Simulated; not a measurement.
Values are calculated unless marked as measured or tabulated.
Neutral potassium, configuration [Ar] 4s1. Level of theory: Dirac Kohn-Sham, PBE, spin-unpolarised, spherical densities, point nucleus; speed of light set to 274.072 atomic units (2 times the physical value, a model run) (a radial shooting solver on a logarithmic mesh with Libxc functionals).

Radial electron density D(r) = 4 pi r^2 rho(r):

```
   r/bohr * D(r) (the largest magnitude, 22.5, reaches the edge; | marks zero)
 0.003487 | *
 0.004614 |  *
 0.006056 |   *
 0.008013 |      *
   0.0106 |          *
  0.01403 |               *
  0.01841 |                       *
  0.02436 |                                *
  0.03224 |                                          *
  0.04265 |                                                  *
  0.05598 |                                                     *
  0.07408 |                                                  *
  0.09801 |                                          *
   0.1297 |                                      *
   0.1702 |                                          *
   0.2252 |                                                    *
    0.298 |                                                      *
   0.3943 |                                         *
   0.5175 |                      *
   0.6848 |            *
    0.906 |              *
    1.199 |               *
    1.586 |          *
    2.082 |    *
    2.755 | *
    3.645 |*
    4.823 |*
     6.33 *
    8.376 *
    11.08 *
    14.66 *
```

D(r) has 3 maxima, at r = 0.0560, 0.273, 1.11 bohr, and minima at 0.132, 0.724 bohr, inside which lie 2.16, 10.35 electrons.

The calculation behind this took 0.1 s (wall time) on one thread (processor not recorded).
